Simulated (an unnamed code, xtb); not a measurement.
Final energies of MnO2Cl3, multiplicity 1 in kcal/mol relative to the start "trigonal bipyramidal, trans Cl/Cl", each level at its own relaxed geometry (xtb for GFN2-xTB, else the unnamed code in def2-TZVP; the unnamed code runs restricted). Saddle points were followed down their imaginary modes. A star marks a level that ends at another structure (bonds, symmetry or shape) than PBE0-D3(BJ). A few starts can't show that the lowest structure is among them.

The structure taken as zero, at PBE0-D3(BJ)/def2-TZVP:

```xyz
6

Mn    -0.2743     0.0000     0.0000
Cl     0.2211     0.0000     2.1299
Cl     0.2211     0.0000    -2.1299
Cl     1.9804     0.0000     0.0000
O     -1.0742     1.3031     0.0000
O     -1.0742    -1.3031     0.0000
```
Charge 0, spin multiplicity 1.

```
start                                                                                                                                                                                                          ends at PBE0-D3(BJ) as  GFN2-xTB  PBE0-D3(BJ)
---------------------------------  --------------------------------------------------------------------------------------------------------------------------------------------------------------------------------------------------  --------  -----------
trigonal bipyramidal, trans O/O    same bonds, five-coordinate with largest angles of 148° and 133° (C2v); against the zero: Cl–Mn 2.06/2.18 against 2.19/2.25 Å; Mn–O 1.58 against 1.53 Å; sorted bond angles differing by up to 37°      7.5*         26.1
trigonal bipyramidal, trans Cl/Cl                                                                                                                 same bonds, five-coordinate with largest angles of 154° and 122°, trans Cl/Cl (C2v)       0.0          0.0
```

* trigonal bipyramidal, trans O/O, GFN2-xTB: same bonds, trigonal bipyramidal, trans O/O (D3h); against PBE0-D3(BJ): Mn–O 1.48 against 1.58 Å; Cl–Mn 2.09 against 2.06/2.18 Å; sorted bond angles differing by up to 32°.
